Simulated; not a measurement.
Relaxation path of C3H6F2 (intended: SMILES C[C@@H](F)CF) (flat 2D drawing taken as the geometry). Calculation: PBE0-D3(BJ)/def2-TZVP, restricted.

SMILES: C[C@@H](F)CF
```xyz
11

C      1.0295    -0.2644     0.0000
C      0.0001     0.7649     0.0000
F      1.0295     1.7943     0.0000
C     -1.0293    -0.2644     0.0000
F     -2.0587    -1.2938     0.0000
H      0.3456    -1.1397     0.0000
H      1.8147     0.5208     0.0000
H      1.8150    -1.0500     0.0000
H     -0.7858     1.5509     0.0000
H     -0.3456    -1.1395     0.0000
H     -1.8149     0.5211     0.0000
```
Charge 0, spin multiplicity 1.

Energy above the end point at the optimiser's evaluations (trial steps that it rejected included):

| evaluation | kcal/mol |
|---|---|
| 1 | 273.86 |
| 8 | 76.21 |
| 14 | 32.67 |
| 21 | 1.06 |
| 27 | 0.61 |
| 34 | 0.46 |
| 40 | 0.39 |
| 47 | 0.34 |
| 53 | 0.20 |
| 60 | 0.01 |
| 66 | 0.00 |
| 73 | 0.00 |

Distances along the way (Å):

```
evaluation  H9–H10  C1–H6  C2–C4  C4–H10
----------  ------  -----  -----  ------
1             2.73   1.11   1.46    1.11
15            5.54   3.70   2.71    3.74
29            4.71   3.80   3.66    3.89
44            3.85   3.91   3.71    3.58
58            2.67   3.80   3.72    2.92
73            2.57   3.86   3.67    2.94
```

Outcome: it ends as a complex of C2H3F + CHF + H2 (closest contact H9···H10 2.6 Å); very flat minimum (lowest mode 14 cm⁻¹; its symmetry is not resolved) (Cs). The multiplicity was held at 1; other spin states were not compared, and one may lie lower. Distances between the pieces and their soft modes are only loosely converged. Another start of this set ends 134.8 kcal/mol lower at this level (the intended bonding, but as the mirror image, SMILES C[C@H](F)CF; C1).
